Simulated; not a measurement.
Geometry (Å), basis def2-TZVPP:
```xyz
3

Be    -0.40050    -0.18243     0.08419
H      1.01339     0.07643     0.21700
H      0.58860     0.65329    -0.55378
```

Output of a run of the program:

```
WARN dft: RAYON_NUM_THREADS=1 ignored (pool sized by the plan → 1); use --threads N
Functional definition: HF
integrals: 0.00 GiB planned
87 factors; integrals over basis functions are off by at most 3.3e0 eV
109 factors; integrals over basis functions are off by at most 1.5e0 eV
mean field: 0.05 GiB planned
mean field evaluation 1: about -425.0307 eV, gradient 7.1e0 eV
mean field evaluation 2: about -425.8422 eV, gradient 3.0e0 eV
mean field evaluation 4: about -426.0696 eV, gradient 3.5e-1 eV
mean field evaluation 8: about -426.0728 eV, gradient 1.3e-6 eV
mean field -426.07275588 eV, -15.6578849762 hartree, gradient 1.3e-6 eV, S^2 2.004013; 0 other end points of the search recorded, 0 dependent functions left out
1 core orbitals not correlated
reference -426.07275588 eV, -15.6578849762 hartree; 3, 1 occupied and 43, 45 virtual orbitals, 109 factors
second order -1.25993189 eV of doubles, -0.00000000 eV of singles
Total energy: -427.33268777 eV, -15.7041866192 hartree
```

Question: Write an input that produces this run.

Answer: Several could match; the one computed here: 
```yaml
crystal:
  periodic: [false, false, false]
  atoms:
    - {symbol: Be, position_ang: [-0.40049805, -0.18242811, 0.08419416]}
    - {symbol: H, position_ang: [1.01339414, 0.07642723, 0.21699993]}
    - {symbol: H, position_ang: [0.58859805, 0.65328523, -0.55377658]}
basis:
  gaussian:
    orbitals: def2-TZVPP
    fitting: {mean_field: def2-universal-jkfit, correlation: def2-TZVPP-RIFIT.json}
magnetization: {spin_polarized: true, initial_magnetization: 2}
correlation: {method: mp2, electrons: outside_noble_gas}
``` A basis named .json is the Basis Set Exchange file of that set.

Keys are those of the program.
